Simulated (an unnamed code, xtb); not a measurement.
**CH5ClSi2+: 4 structures ranked**

4 gas-phase structures of CH5ClSi2+, found in a search over its isomers (lower ones may exist). Each was relaxed with GFN2-xTB; where two conformers were screened, the lower at r2SCAN-D4/def2-SVP is listed:

A. a doublet given by its coordinates
B. the doublet with the links of `C[Si]([SiH2+])Cl`
C. the doublet with the links of `C[SiH][SiH+]Cl`
D. the doublet with the links of `[SiH3][CH][SiH+]Cl`

A (Å):

```xyz
9

C    -0.6165   -0.9390    0.8129
Cl   -0.4407    3.0627   -0.0982
Si    1.0592   -0.1991    1.2894
Si    1.1909    2.0664    0.3910
H     2.2095   -0.8352    0.6429
H    -0.6971   -1.9589    1.1870
H    -0.7533   -0.9835   -0.2659
H     1.2295    0.0299    2.7266
H    -1.4490   -0.3777    1.2329
```

Close contacts (Å): C1–Si3 1.89, Cl2–Si4 1.97, Si3–Si4 2.44, C1–H6 1.09, C1–H7 1.09, C1–H9 1.09, Si3–H5 1.46, Si3–H8 1.47.

Task: Which do you expect lowest at r2SCAN-D4/def2-SVP, and how would the others follow?

Result: Calculated order at r2SCAN-D4/def2-SVP: B (0.000), C (0.100), A (0.379), D (1.067) eV.

Energies above the lowest of each column, in eV; the last columns are at PBE0-D3(BJ)/def2-SVP geometries and were run for some of them only (a dash: not run or not comparable):

| structure | GFN2-xTB | HF/STO-3G | r2SCAN-D4/def2-SVP | PBE0-D3(BJ)/def2-SVP | CCSD(T)/def2-SVP + ΔMP2/def2-TZVPP |
| --- | --- | --- | --- | --- | --- |
| B | 0.066 | 0.613 | 0.000 | 0.000 | 0.000 |
| C | 0.000 | 0.745 | 0.100 | 0.095 | 0.106 |
| A | 0.291 | 0.000 | 0.379 | 0.357 | – |
| D | 1.034 | 1.329 | 1.067 | – | – |

CCSD(T)/def2-SVP + ΔMP2/def2-TZVPP puts B lowest of those it was run on; GFN2-xTB picks C, HF/STO-3G picks A. Some further structures that were screened fall inside this span and aren't listed. Flexible structures stand in one conformer each, not always the lowest. Frequencies (PBE0-D3(BJ)/def2-SVP) were run for B, C alone. Open shells are spin-unrestricted. ΔMP2 is the change of the MP2 energy from the smaller to the larger basis.

Over these structures GFN2-xTB departs from r2SCAN-D4/def2-SVP by 0.055 eV on average once a common shift is removed. The r2SCAN-D4/def2-SVP energy: about 1.5 s on a shared host (unnamed code).

Hardware used for the timed runs behind this: 2 threads of Intel Xeon 6975P-C (Granite Rapids). The machines were shared, and the unnamed code was a development build.
